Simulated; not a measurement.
Species: Fm II. Configuration: [Xe] 4f14 5d10 5f12 6p6 7s1 6f2 (not the ground configuration). Method: scalar-relativistic Kohn-Sham, revPBE, spin-polarised, spherical densities, finite nucleus; open shells are filled with parallel spins first (spin-orbit coupling, left out, can overturn this in heavy ions); Fermi nuclear charge, rms radius 5.89 fm (estimated from 0.836 A^(1/3) + 0.57 fm); computed with a radial shooting solver on a logarithmic mesh with Libxc functionals.

Unscreened Slater integrals over Kohn-Sham orbitals (eV). They are taken over the spin-up orbitals.

F0(6f,6f): 4.0554
F2(6f,6f): 2.1742
F4(6f,6f): 1.4326
F6(6f,6f): 1.0532
F0(6f,7s): 5.0069
G3(6f,7s): 0.97710
F0(6f,5f): 5.2462
F2(6f,5f): 0.44418
F4(6f,5f): 0.13366
F6(6f,5f): 0.075163
G0(6f,5f): 0.088710
G2(6f,5f): 0.094453
G4(6f,5f): 0.072103
G6(6f,5f): 0.055981
F0(6f,6p): 5.1927
F2(6f,6p): 0.73680
G2(6f,6p): 0.099970
G4(6f,6p): 0.077406
F0(7s,7s): 8.3322
F0(7s,5f): 10.503
G3(7s,5f): 0.62721
F0(7s,6p): 10.046
G1(7s,6p): 1.1504
F0(5f,5f): 23.653
F2(5f,5f): 11.793
F4(5f,5f): 7.7180
F6(5f,5f): 5.6738
F0(5f,6p): 18.312
F2(5f,6p): 7.9528
G2(5f,6p): 4.9470
G4(5f,6p): 3.7034
F0(6p,6p): 16.056
F2(6p,6p): 8.8136

Derived for the open shells (J is the average intra-shell exchange parameter used in DFT+U). 5f: F4/F2 = 0.654, F6/F2 = 0.481, J = (286 F2 + 195 F4 + 250 F6)/6435 = 0.9784 eV. 6f: F4/F2 = 0.659, F6/F2 = 0.484, J = (286 F2 + 195 F4 + 250 F6)/6435 = 0.1810 eV.

Cost: the run behind this took 0.5 s of wall time on one thread (processor not recorded).
